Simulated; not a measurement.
Results of a calculation; reference values are marked as such.
Initial-state core-level shifts of neutral flerovium when its valence configuration changes from [Rn] 5f14 6d10 7s2 7p2. Code: a radial shooting solver on a logarithmic mesh with Libxc functionals. Model: non-relativistic Kohn-Sham, PBE, spin-polarised, spherical densities, point nucleus; open shells are filled with parallel spins first (spin-orbit coupling, left out, can overturn this in heavy ions); relativity is left out, which matters for an element this heavy. Shifts are changes of the shell-averaged eigenvalues in eV (positive: less bound); the change of the density at the nucleus, which sets a Mossbauer isomer shift, is in e/bohr^3, on a base of 1.077e+06.

| valence | 2s | 2p | 5s | 5d | density at nucleus |
|---|---|---|---|---|---|
| 5f14 6d9 7s2 7p3 | -5.282 | -5.282 | -5.100 | -5.092 | +13.3 |
| 5f13 6d10 7s2 7p3 | -16.596 | -16.408 | -14.289 | -13.764 | +40.8 |
| 5f12 6d10 7s2 7p4 | -33.782 | -33.400 | -28.923 | -27.862 | +82.6 |
| 5f13 6d9 7s2 7p4 | -22.223 | -22.037 | -19.676 | -19.138 | +54.4 |
| 5f13.5 6d10 7s2 7p2.5 | -8.257 | -8.164 | -7.133 | -6.872 | +20.3 |
| 5f14 6d10 7s1 7p3 | -0.797 | -0.795 | -0.810 | -0.809 | -29.6 |
| 5f13 6d9 7s1.5 7p4.5 | -22.713 | -22.526 | -20.169 | -19.630 | +35.8 |
| 5f13 6d10 7s1 7p4 | -17.643 | -17.454 | -15.344 | -14.817 | +6.7 |
| 5f14 6d9.5 7s2 7p2.5 | -2.647 | -2.647 | -2.561 | -2.557 | +6.6 |

Cost: 10 timed runs behind this took 0.36 to 0.39 s of wall time each (median 0.38 s), on one thread (processor not recorded).
